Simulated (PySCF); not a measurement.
Nickel tetracarbonyl, Ni(CO)₄, in an excited triplet state (its ground state is a closed-shell singlet), at a GFN2-xTB geometry (such geometries of metal compounds can be far from the true shape).

PySCF was given this input:
```python
from pyscf import gto, scf, dft

mol = gto.Mole()
mol.atom = '''
    Ni    0.00716958   -0.10500143    0.01268460
    O     0.22122403    1.62077870   -2.32824685
    C     0.20544043    0.89508940   -1.43958209
    O     0.43859388   -1.16884035    2.72846362
    C     0.32501575   -1.06946072    1.58641306
    O    -0.23381663   -1.83020528   -2.36616662
    C    -0.15307730   -1.44864736   -1.28221529
    O    -0.47403876    2.08179512    1.88096077
    C    -0.34678697    1.17498776    1.18950829
'''
mol.basis = '6-31g'
mol.spin = 2
mol.verbose = 4
mol.symmetry = True
mol.build()

mf = dft.UKS(mol)
mf.xc = 'tpss'
mf = mf.density_fit(auxbasis='def2-universal-jkfit')
mf.kernel()
mf.analyze()
```

**Question.** What dipole moment does DF-TPSS/6-31G run with PySCF give?

**Answer.** 0.08 D

**Question.** Give the total energy at the level DF-TPSS/6-31G.

**Answer.** -1961.367259 Ha

**Question.** What HOMO energy does DF-TPSS/6-31G give?

**Answer.** -4.09 eV

**Question.** What is the computed <S^2> (DF-TPSS/6-31G)?

**Answer.** 2.005

These values belong to the state on which the SCF converged, which isn't shown to be the lowest.

**Question.** Roughly what does it cost on one core?

**Answer.** roughly 100 core-seconds.
